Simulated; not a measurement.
Consider the redistribution: `BCB(C)Cl` + `NC(F)=[Se]` → `BC(N)=[Se]` + `CB(Cl)CF`.

Computed with an electronic-structure code on PBE0-D4/def2-TZVP structures; ΔE is electronic, products minus reactants. CCSD(T)/CBS adds triple-zeta CCSD(T) − MP2 to the extrapolated MP2 energy (def2 sets, frozen cores). DFT in def2-TZVPP. B3LYP here is the variant with VWN-RPA as its local correlation; programs differ in this. For Se outer-core shells are correlated without core-valence functions, which leaves a few kJ/mol of doubt a bond. Scalar relativity is left out up to krypton. Each species was taken in one conformer, which may not be the lowest. Close contacts that the SMILES don't draw, and that count in the energies: Se···B 2.27 Å in `BC(N)=[Se]`.

CCSD(T)/CBS gives +2.2 kJ/mol.

(1) Another level gave +0.3 kJ/mol. Which?
A. B3LYP/def2-TZVPP
B. HF/def2-TZVPP
C. CCSD/def2-TZVPP
D. PBE-D4/def2-TZVPP

Largest T1 diagnostic among the species: 0.018.

Answers

(1) A. B3LYP 0.3, CCSD/def2-TZVPP 4.6, HF/def2-TZVPP 22.2, PBE-D4 -9.0 kJ/mol.

From PBE to PBE0 (25 % exact exchange), in def2-TZVPP and without D4, ΔE moves by +5.8 kJ/mol. In def2-TZVPP, CCSD(T) changes the Hartree–Fock value by −20.2 kJ/mol (the triples alone add −2.6 kJ/mol) and MP2 changes it by −17.1 kJ/mol.

CCSD(T)/CBS has its own doubt, a few kJ/mol and more with outer-core shells, so smaller differences from it don't rank the levels.

Wall times of runs on species here (6 to 12 atoms): PBE-D4/def2-TZVPP single point (4 runs), 1.6 to 2.7 s each; PBE0-D4/def2-TZVPP single point (4 runs), 2.1 to 3.1 s each; CCSD(T)/def2-TZVPP single point (4 runs), 65 s to 2.7 min each; PBE0-D4/def2-TZVP vibrational analysis (3 runs), 86 s to 1.8 min each. They ran on 2 to 4 threads of Arm Neoverse V1 or Intel Xeon Platinum 8488C. The hosts were shared, so the times are rough. The program was a development build.
